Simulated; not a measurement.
Results of a calculation; reference values are marked as such.
Species: Ir. Configuration: [Xe] 4f14 5d6 6s2 6d1 (not the ground configuration).

Level of theory: Dirac Kohn-Sham, PBE, spin-unpolarised, spherical densities, point nucleus; open shells are shared between the two j in proportion to 2j + 1 (a radial shooting solver on a logarithmic mesh with Libxc functionals).

Energy parts (eV):
part                       energy
total                  -485931.12
kinetic                 553964.17
electron-nucleus      -1219188.83
Hartree                 188778.34
exchange-correlation     -9484.80

Orbitals (lengths in bohr, moments of r in powers of bohr; r(max) is where P^2 peaks):
| orbital | occ. | eigenvalue (eV) | <1/r> | <r^2> | r(max) |
|---|---|---|---|---|---|
| 1s1/2 | 2 | -76029.63 | 92.26 | 0.0004193 | 0.01081 |
| 2s1/2 | 2 | -13296.86 | 22.58 | 0.006358 | 0.06249 |
| 2p1/2 | 2 | -12735.99 | 22.53 | 0.004517 | 0.04620 |
| 2p3/2 | 4 | -11108.18 | 18.59 | 0.005710 | 0.05336 |
| 3s1/2 | 2 | -3116.225 | 8.288 | 0.04137 | 0.1759 |
| 3p1/2 | 2 | -2865.350 | 8.198 | 0.03783 | 0.1644 |
| 3p3/2 | 4 | -2508.915 | 7.175 | 0.04431 | 0.1790 |
| 3d3/2 | 4 | -2090.808 | 7.071 | 0.03413 | 0.1397 |
| 3d5/2 | 6 | -2013.798 | 6.835 | 0.03590 | 0.1437 |
| 4s1/2 | 2 | -671.4173 | 3.496 | 0.2023 | 0.3977 |
| 4p1/2 | 2 | -565.6181 | 3.385 | 0.2074 | 0.3965 |
| 4p3/2 | 4 | -481.3243 | 3.030 | 0.2411 | 0.4268 |
| 4d3/2 | 4 | -308.1132 | 2.822 | 0.2578 | 0.4211 |
| 4d5/2 | 6 | -292.4695 | 2.739 | 0.2701 | 0.4306 |
| 4f5/2 | 6 | -72.2026 | 2.334 | 0.3455 | 0.3927 |
| 4f7/2 | 8 | -69.0823 | 2.301 | 0.3557 | 0.3974 |
| 5s1/2 | 2 | -106.0636 | 1.395 | 1.071 | 0.8911 |
| 5p1/2 | 2 | -72.7718 | 1.268 | 1.273 | 0.9463 |
| 5p3/2 | 4 | -59.0627 | 1.141 | 1.517 | 1.026 |
| 5d3/2 | 2.4 | -15.1967 | 0.8255 | 2.970 | 1.262 |
| 5d5/2 | 3.6 | -13.8510 | 0.7948 | 3.200 | 1.300 |
| 6s1/2 | 2 | -11.5451 | 0.4825 | 7.905 | 2.285 |
| 6p1/2 | 0 | -5.6523 | 0.3784 | 12.93 | 2.769 |
| 6p3/2 | 0 | -4.5799 | 0.3373 | 16.21 | 3.067 |
| 6d3/2 | 0.4 | -0.7240 | 0.1221 | 111.5 | 8.870 |
| 6d5/2 | 0.6 | -0.7095 | 0.1199 | 114.6 | 9.014 |
| 7s1/2 | 0 | -1.7690 | 0.1506 | 74.77 | 7.240 |

The highest occupied level is 6d5/2 at -0.710 eV. The configuration is held as typed, so some empty levels lie below it. Summed over all electrons, <r^2> = 168.7 bohr^2, which gives a Langevin (diamagnetic) susceptibility term of -134 x 10^-6 cm^3/mol. The density falls to 0.001 e/bohr^3 at r = 4.31 bohr.

Run time: the calculation behind this took 0.24 s of wall time on one thread (processor not recorded).
